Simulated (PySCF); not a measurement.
Two-component Hartree-Fock for Sg⁷⁴⁺ (seaborgium, charge +74)

Start: [Ar] 3d10 4s2 4p2; 4p1/2 filled at m_j = -1/2, +1/2. Calculated with PySCF 2.14 in an uncontracted even-tempered set (15 s from 16 bohr⁻², ratio 2.8; 14 p from 21 bohr⁻², ratio 2.8; 8 d from 37 bohr⁻², ratio 2.8; 4 f from 83 bohr⁻², ratio 3): generalised Hartree-Fock with the X2C-1e Hamiltonian and a Gaussian nucleus; one run each with spin-orbit coupling (SO) switched off, then screened by Boettger's factors.

| spinor shell | electrons | ε, spin-free (eV) | ε, screened SO (eV) | weight of nominal j (screened SO) | rms radius, screened SO (bohr) |
| --- | --- | --- | --- | --- | --- |
| 1s1/2 | 2 | -171178.6 | -170951.9 | 1.000 | 0.0120 |
| 2s1/2 | 2 | -38214.3 | -38134.6 | 1.000 | 0.0491 |
| 2p1/2 | 2 | -31053.0 | -37135.7 | 1.000 | 0.0404 |
| 2p3/2 | 4 | -31053.0 | -29147.9 | 1.000 | 0.0519 |
| 3s1/2 | 2 | -13675.3 | -13643.3 | 1.000 | 0.125 |
| 3p1/2 | 2 | -11698.2 | -13205.9 | 1.000 | 0.117 |
| 3p3/2 | 4 | -11698.2 | -11195.1 | 1.000 | 0.138 |
| 3d3/2 | 4 | -10353.7 | -10562.5 | 1.000 | 0.118 |
| 3d5/2 | 6 | -10353.7 | -10187.7 | 1.000 | 0.123 |
| 4s1/2 | 2 | -6622.4 | -6612.1 | 1.000 | 0.260 |
| 4p1/2 | 2 | -5944.5 | -6445.1 | 1.000 | 0.249 |

```tsv
quantity	spin-free	screened SO
E (hartree)	-35170.62726	-35434.49030
M_J	0	0
⟨J²⟩	2.000	0.000
⟨L²⟩	2.000	1.536
⟨S²⟩	2.000	1.536
```

Breit and QED terms are absent; they matter most for the inner s and p1/2 levels.

Densities and radii are taken from the X2C orbitals without a picture-change correction, which distorts them close to the nucleus.

Without spin-orbit coupling the j labels of p, d and f shells carry no meaning; the spin-free column gives the mean over the occupied spinors of each nl shell.

Time and hardware: of two timed runs behind this, the shorter needed 6.7 s of wall time and the longer 11 s, on one thread of Intel Xeon 6975P-C. The hosts were shared, so the times are rough. Work shared with other runs, such as the integrals, isn't counted.
